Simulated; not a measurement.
Harmonic frequencies (cm⁻¹) at PBE0-D4/def2-TZVP from the program: 111, 155, 157, 166, 272, 539, 581, 869, 1559, 3588, 3669, 4070.

Each molecule was computed in one conformer, which needn't be the lowest.

Which molecule is it?
A. `[NH2][Mg][F]`
B. `C[S][Mg][Cl]`
C. `[OH][MgH]`
D. `[NH2][Mg][OH]`

D.

Wall-clock times of runs on species here: PBE0-D4/def2-TZVP vibrational analysis (4 runs), 4.2 s to 2.8 min each. They ran on 2 to 4 threads of Arm Neoverse V1 (where recorded). Some shared hosts; development build.
